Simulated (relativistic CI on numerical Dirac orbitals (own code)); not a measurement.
# Level scheme of Np⁷⁰⁺

Calculated at this level of theory: Dirac-Coulomb-Breit CI, separate exchange-only KLI orbitals for each configuration, QED by a radiative potential, unscaled Slater integrals (own radial code, finite nucleus).

Configuration list (outside the closed core [Ne]): 3s²3p⁶3d⁵, 3s²3p⁵3d⁶, 3s²3p⁴3d⁷, 3s3p⁶3d⁶, 3p⁶3d⁷, 3s3p⁵3d⁷, 3s²3p⁶3d⁴4s, 3s²3p⁶3d⁴4p, 3s²3p⁴3d⁶4s, 3s²3p⁵3d⁵4s, 3s²3p⁶3d⁴4f, 3s²3p⁶3d³4s², 3s3p⁶3d⁵4s. Levels of other configurations are missing.

The lowest level is 3s²3p⁶3d⁵ ²D5/2, with 28 % of that term; Hund's rules for 3s²3p⁶3d⁵ give ⁶S with J = 5/2, of which the calculation keeps J, while another term leads.

```tsv
No.	Configuration	Term	J	E (eV)	%	Next component (%)	jj configuration (%)
1	3s²3p⁶3d⁵	²D	5/2	0.000	28	22 ⁴P	3d5/2 (99)
2	3s²3p⁶3d⁵	⁶S	5/2	192.677	29	24 ⁴P	3d3/2^3 3d5/2^2 (99)
3	3s²3p⁶3d⁵	⁴G	7/2	207.017	29	27 ²F	3d3/2^3 3d5/2^2 (100)
4	3s²3p⁶3d⁵	²H	11/2	207.476	47	27 ⁴G	3d3/2^3 3d5/2^2 (100)
5	3s²3p⁶3d⁵	⁴D	3/2	210.601	36	26 ⁴P	3d3/2^3 3d5/2^2 (100)
6	3s²3p⁶3d⁵	²G	9/2	216.609	37	23 ⁴F	3d3/2^3 3d5/2^2 (99)
7	3s²3p⁶3d⁵	²D	5/2	222.775	41	22 ²F	3d3/2^3 3d5/2^2 (99)
8	3s²3p⁶3d⁵	²F	7/2	228.269	39	37 ²G	3d3/2^3 3d5/2^2 (99)
9	3s²3p⁶3d⁵	²S	1/2	230.730	37	32 ⁴P	3d3/2^3 3d5/2^2 (98)
10	3s²3p⁶3d⁵	²D	3/2	255.410	67	15 ⁴F	3d3/2^3 3d5/2^2 (98)
11	3s²3p⁶3d⁵	⁶S	5/2	398.050	40	26 ⁴G	3d3/2^2 3d5/2^3 (99)
12	3s²3p⁶3d⁵	⁴G	11/2	409.336	51	48 ²I	3d3/2^2 3d5/2^3 (100)
13	3s²3p⁶3d⁵	⁴D	7/2	410.185	52	43 ⁴G	3d3/2^2 3d5/2^3 (100)
14	3s²3p⁶3d⁵	⁴G	9/2	412.484	66	34 ²G	3d3/2^2 3d5/2^3 (99)
15	3s²3p⁶3d⁵	²I	13/2	415.057	100		3d3/2^2 3d5/2^3 (100)
16	3s²3p⁶3d⁵	⁴D	1/2	421.510	79	19 ²S	3d3/2^2 3d5/2^3 (99)
17	3s²3p⁶3d⁵	⁴P	3/2	422.377	54	36 ⁴F	3d3/2^2 3d5/2^3 (99)
18	3s²3p⁶3d⁵	²F	5/2	423.264	42	34 ⁴D	3d3/2^2 3d5/2^3 (99)
19	3s²3p⁶3d⁵	²H	9/2	429.652	54	46 ⁴F	3d3/2^2 3d5/2^3 (100)
20	3s²3p⁶3d⁵	²G	7/2	433.038	61	36 ²F	3d3/2^2 3d5/2^3 (100)
21	3s²3p⁶3d⁵	²D	3/2	436.310	81	18 ⁴D	3d3/2^2 3d5/2^3 (98)
22	3s²3p⁶3d⁵	⁴F	5/2	437.229	66	26 ²D	3d3/2^2 3d5/2^3 (100)
23	3s²3p⁶3d⁵	²G	7/2	445.341	49	31 ²F	3d3/2^2 3d5/2^3 (99)
24	3s²3p⁶3d⁵	⁴P	1/2	446.070	51	45 ²P	3d3/2^2 3d5/2^3 (97)
25	3s²3p⁶3d⁵	²G	9/2	457.716	82	10 ⁴F	3d3/2^2 3d5/2^3 (99)
26	3s²3p⁶3d⁵	²P	3/2	479.455	74	23 ²D	3d3/2^2 3d5/2^3 (99)
27	3s²3p⁶3d⁵	²D	5/2	485.861	83	9 ²F	3d3/2^2 3d5/2^3 (99)
28	3s²3p⁶3d⁵	⁴P	5/2	618.182	32	24 ²F	3d3/2 3d5/2^4 (99)
29	3s²3p⁵3d⁶	⁴G°	11/2	624.287	44	26 ⁶F°	3p3/2^3 3d5/2^2 (99)
30	3s²3p⁶3d⁵	²F	7/2	630.822	28	24 ⁴G	3d3/2 3d5/2^4 (100)
31	3s²3p⁶3d⁵	²H	11/2	631.435	52	27 ²I	3d3/2 3d5/2^4 (100)
32	3s²3p⁶3d⁵	⁴D	3/2	635.280	33	26 ²D	3d3/2 3d5/2^4 (100)
33	3s²3p⁵3d⁶	²D°	5/2	635.682	32	23 ⁴P°	3p3/2^3 3d5/2^2 (99)
34	3s²3p⁵3d⁶	⁴F°	9/2	637.901	39	25 ²G°	3p3/2^3 3d5/2^2 (99)
35	3s²3p⁶3d⁵	²G	9/2	641.636	47	21 ⁴F	3d3/2 3d5/2^4 (99)
36	3s²3p⁵3d⁶	⁴D°	7/2	643.556	39	25 ²F°	3p3/2^3 3d5/2^2 (99)
37	3s²3p⁶3d⁵	²D	5/2	648.303	54	23 ²F	3d3/2 3d5/2^4 (99)
38	3s²3p⁵3d⁶	²P°	1/2	652.177	43	21 ⁴D°	3p3/2^3 3d5/2^2 (99)
39	3s²3p⁶3d⁵	²G	7/2	653.312	46	37 ²F	3d3/2 3d5/2^4 (99)
40	3s²3p⁶3d⁵	²S	1/2	661.427	40	37 ²P	3d3/2 3d5/2^4 (98)
41	3s²3p⁵3d⁶	⁴D°	7/2	671.975	30	29 ²F°	3p3/2^3 3d5/2^2 (99)
42	3s²3p⁵3d⁶	²P°	3/2	681.588	37	18 ⁴D°	3p3/2^3 3d5/2^2 (98)
43	3s²3p⁶3d⁵	²D	3/2	684.615	73	15 ²P	3d3/2 3d5/2^4 (99)
44	3s²3p⁵3d⁶	²D°	5/2	699.561	28	21 ²F°	3p3/2^3 3d5/2^2 (98)
45	3s²3p⁵3d⁶	²P°	3/2	700.924	27	23 ²D°	3p3/2^3 3d5/2^2 (99)
46	3s²3p⁵3d⁶	⁶F°	11/2	825.132	46	20 ²H°	3p3/2^3 3d3/2^3 3d5/2^3 (98)
47	3s²3p⁵3d⁶	⁶F°	9/2	827.149	39	18 ⁴F°	3p3/2^3 3d3/2^3 3d5/2^3 (99)
48	3s²3p⁵3d⁶	⁴H°	13/2	830.608	68	23 ⁴I°	3p3/2^3 3d3/2^3 3d5/2^3 (99)
49	3s²3p⁵3d⁶	⁴P°	5/2	838.206	24	17 ²F°	3p3/2^3 3d3/2^3 3d5/2^3 (99)
50	3s²3p⁵3d⁶	²D°	3/2	838.679	30	25 ⁴F°	3p3/2^3 3d3/2^3 3d5/2^3 (99)
51	3s²3p⁵3d⁶	⁴F°	7/2	839.008	34	20 ⁶D°	3p3/2^3 3d3/2^3 3d5/2^3 (99)
52	3s²3p⁵3d⁶	⁴I°	15/2	840.667	66	34 ²K°	3p3/2^3 3d3/2^3 3d5/2^3 (100)
53	3s²3p⁵3d⁶	⁶D°	9/2	841.794	22	20 ⁴F°	3p3/2^3 3d3/2^3 3d5/2^3 (99)
54	3s²3p⁵3d⁶	²F°	7/2	844.521	36	18 ⁴D°	3p3/2^3 3d3/2^3 3d5/2^3 (100)
55	3s²3p⁶3d⁵	²D	5/2	849.366	33	23 ²F	3d5/2^5 (99)
56	3s²3p⁵3d⁶	⁴P°	1/2	850.611	34	25 ⁴D°	3p3/2^3 3d3/2^3 3d5/2^3 (99)
57	3s²3p⁵3d⁶	²I°	13/2	851.742	46	43 ⁴H°	3p3/2^3 3d3/2^3 3d5/2^3 (100)
58	3s²3p⁵3d⁶	⁴G°	11/2	853.391	40	26 ⁴H°	3p3/2^3 3d3/2^3 3d5/2^3 (99)
59	3s²3p⁵3d⁶	²G°	9/2	854.110	32	28 ⁴F°	3p3/2^3 3d3/2^3 3d5/2^3 (99)
60	3s²3p⁵3d⁶	⁴D°	3/2	855.548	25	24 ²P°	3p3/2^3 3d3/2^3 3d5/2^3 (99)
61	3s²3p⁵3d⁶	⁴D°	7/2	859.439	31	17 ²F°	3p3/2^3 3d3/2^3 3d5/2^3 (99)
62	3s²3p⁵3d⁶	⁴D°	5/2	866.178	21	17 ²F°	3p3/2^3 3d3/2^3 3d5/2^3 (99)
63	3s²3p⁵3d⁶	⁴G°	9/2	871.742	36	35 ²G°	3p3/2^3 3d3/2^3 3d5/2^3 (99)
64	3s²3p⁵3d⁶	⁴D°	5/2	873.080	40	14 ²F°	3p3/2^3 3d3/2^3 3d5/2^3 (99)
65	3s²3p⁵3d⁶	²P°	3/2	873.852	31	27 ⁴D°	3p3/2^3 3d3/2^3 3d5/2^3 (98)
66	3s²3p⁵3d⁶	²H°	11/2	881.320	58	24 ⁴G°	3p3/2^3 3d3/2^3 3d5/2^3 (99)
67	3s²3p⁵3d⁶	²F°	7/2	882.038	40	23 ²G°	3p3/2^3 3d3/2^3 3d5/2^3 (99)
68	3s²3p⁵3d⁶	²F°	5/2	884.201	27	19 ²D°	3p3/2^3 3d3/2^3 3d5/2^3 (98)
69	3s²3p⁵3d⁶	⁴D°	7/2	885.189	23	22 ²F°	3p3/2^3 3d3/2^3 3d5/2^3 (98)
70	3s²3p⁵3d⁶	²D°	3/2	887.264	40	16 ⁴P°	3p3/2^3 3d3/2^3 3d5/2^3 (99)
```

Energies count from the lowest computed level; ° marks odd parity. Filled j subshells are mostly left out of the jj labels.

The mean weight of the leading LS term, summed over parents, in these 70 levels is 45 %, and that of the leading jj configuration (from the same eigenvectors) 99 %, so the LS labels are nominal.

At this charge energies of transitions that change n are usually good to better than 1 %, and those within a shell (Δn = 0) to a few per cent.

LS names give the leading component of a level, which can be under half, so a name can repeat, a term be missing and a line seem to break the LS rules.

Run time: the calculation behind this took 3.1 s on one thread (processor not recorded).
